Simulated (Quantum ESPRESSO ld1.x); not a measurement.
V4+, 19 electrons, occupied as [Ne] 3s2 3p5.75 3d1 4d0.25 (fractional occupations, a model configuration). All-electron calculation, scalar-relativistic Kohn-Sham, LDA (Slater exchange, Perdew-Zunger correlation), spin-polarised, spherical densities, point nucleus; open shells are filled with parallel spins first. Program: ld1.x of Quantum ESPRESSO 7.5.

X-ray form factor f0, the Fourier transform of the density (f0(0) = 19):

sin(theta)/lambda (1/angstrom),f0 (electrons)
0.05,18.766
0.1,18.125
0.15,17.206
0.2,16.121
0.25,14.946
0.3,13.747
0.4,11.508
0.5,9.717
0.6,8.428
0.8,6.902
1,5.965
1.25,4.931
1.5,3.960
2,2.514

The run behind this took 0.83 s of wall time on one thread of Intel Xeon at 2.6 GHz. The host was shared with other jobs, which can slow a run.
